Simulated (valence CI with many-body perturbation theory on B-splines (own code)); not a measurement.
Energy levels of Db81+

Method: valence CI with perturbative core correlation (CI+MBPT): six valence electrons over a frozen Dirac-Fock core [Ar], a basis of 7 s, 7 p, 8 d, 6 f, 4 g, 1 h functions for each j, with the one-electron correlation potential Σ1 (screened to all orders), the two-electron term Σ2, the three-electron term Σ3, Breit, model QED; selected single and double excitations, second order for the rest, scaled by the run's own slope (own B-spline code, finite nucleus).

No measured spectrum was set against this ion. As an estimate, large intervals hold to a few tenths of a per cent, small ones and those within an open d or f shell to about a per cent. Among the levels kept, up to 400 cm⁻¹ of a level comes from second order outside the variational space, and about a tenth of that is noise between levels of different J, which matters for small intervals. The list stops below the first excitations out of the core. Only levels of the ground parity were solved; by the run's estimate the other parity begins above the list, which can be wrong where configurations are misplaced.

Levels 1 to 15 of 15, with energies above the lowest level, (3d3/2^4 3d5/2^2) J=4. "Leading %" is the weight of the configuration and term that name the level; weights of strongly mixed levels are sums over their largest components and can fall short, so below about 35 % the name and the second component can differ from the true leading terms, or belong to a minority configuration. In the jj column 3d3/2^4 stands for four electrons in 3d with j = 3/2. Lifetimes count E1, E2, E3, M1 and M2 decay at the calculated energies, and are blank where another channel may lead or the interval is too uncertain; long ones can be off by a factor of two.

| No. | Configuration | Term | J | E (eV) | Leading % | g | Lifetime | Leading jj |
| --- | --- | --- | --- | --- | --- | --- | --- | --- |
| 1 | 3d6 | 3F | 4 | 0.00 | 43 | 1.188 |  | 3d3/2^4 3d5/2^2 (100 %) |
| 2 | 3d6 | 3P | 2 | 14.34 | 35 | 1.198 | 9.84 s | 3d3/2^4 3d5/2^2 (100 %) |
| 3 | 3d6 | 3P | 0 | 48.18 | 60 |  | 34.2 ms | 3d3/2^4 3d5/2^2 (99 %) |
| 4 | 3d6 | 5D | 4 | 354.84 | 47 | 1.171 | 2.07 ns | 3d3/2^3 3d5/2^3 (100 %) |
| 5 | 3d6 | 5D | 3 | 355.92 | 51 | 1.276 | 1.76 ns | 3d3/2^3 3d5/2^3 (100 %) |
| 6 | 3d6 | 3H | 6 | 363.52 | 62 | 1.077 | 28.1 μs | 3d3/2^3 3d5/2^3 (100 %) |
| 7 | 3d6 | 5D | 1 | 364.71 | 38 | 1.173 | 1.51 ns | 3d3/2^3 3d5/2^3 (100 %) |
| 8 | 3d6 | 3G | 5 | 365.17 | 63 | 1.113 | 9.85 ns | 3d3/2^3 3d5/2^3 (100 %) |
| 9 | 3d6 | 3F | 2 | 379.37 | 46 | 0.999 | 3.43 ns | 3d3/2^3 3d5/2^3 (100 %) |
| 10 | 3d6 | 3D | 3 | 381.22 | 35 | 1.057 | 6.62 ns | 3d3/2^3 3d5/2^3 (100 %) |
| 11 | 3d6 | 3P | 0 | 394.28 | 50 |  |  | 3d3/2^3 3d5/2^3 (99 %) |
| 12 | 3d6 | 1G | 4 | 403.79 | 51 | 1.037 | 269 ns | 3d3/2^3 3d5/2^3 (100 %) |
| 13 | 3d6 | 3F | 3 | 407.21 | 60 | 1.042 | 9.33 ns | 3d3/2^3 3d5/2^3 (100 %) |
| 14 | 3d6 | 3P | 1 | 407.91 | 77 | 1.289 | 4.20 ns | 3d3/2^3 3d5/2^3 (100 %) |
| 15 | 3d6 | 1D | 2 | 408.61 | 33 | 1.102 | 31.4 ns | 3d3/2^3 3d5/2^3 (99 %) |

The ionisation energy to 3d5 2D_5/2 of the next ion comes out as 11243 eV (NIST: 11240 ± 160 eV (theoretical)). All 15 levels together are meant to be complete up to 418.81 eV.

Run time: the calculation behind this took 3.7 min (wall time) on one thread of Intel Xeon at 2.3 GHz. The host was shared with other jobs.
